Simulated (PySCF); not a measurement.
## Spinor energies of Po⁶⁶⁺ (polonium, charge +66)

Start: [Ar]. Calculated with PySCF 2.14 in an even-tempered Gaussian basis (17 s from 23 bohr⁻², ratio 2.4; 15 p from 29 bohr⁻², ratio 2.4; 4 d from 110 bohr⁻², ratio 2.6; 4 f from 160 bohr⁻², ratio 2.6): generalised Hartree-Fock with the X2C-1e Hamiltonian and a Gaussian nucleus; one run each with spin-orbit coupling (SO) switched off, then screened by Boettger's factors.

```
spinor shell  electrons  ε, spin-free (eV)  ε, screened SO (eV)  weight of nominal j (screened SO)  rms radius, screened SO (bohr)
       1s1/2          2           -99004.3             -98962.7                              1.000                          0.0175
       2s1/2          2           -22259.0             -22246.7                              1.000                          0.0699
       2p1/2          2           -19790.8             -21605.7                              1.000                          0.0589
       3s1/2          2            -8732.0              -8728.3                              1.000                           0.170
       3p1/2          2            -7994.9              -8466.1                              1.000                           0.160
       3p3/2          4            -7994.9              -7812.2                              1.000                           0.174
```

**Question.** Where does 2p3/2 lie, and what is the 2p spin-orbit splitting (screened SO)?

**Answer.** At -19104.0 eV, 2501.7 eV above 2p1/2.

| quantity | spin-free | screened SO |
| --- | --- | --- |
| E (hartree) | -17233.59110 | -17276.68864 |
| M_J | 0 | 0 |
| ⟨J²⟩ | 0.000 | 0.000 |
| ⟨L²⟩ | 0.000 | 0.099 |
| ⟨S²⟩ | 0.000 | 0.099 |

Breit and QED terms are absent; they matter most for the inner s and p1/2 levels.

Densities and radii are taken from the X2C orbitals without a picture-change correction, which distorts them close to the nucleus.

Without spin-orbit coupling the j labels of p, d and f shells carry no meaning; the spin-free column gives the mean over the occupied spinors of each nl shell.
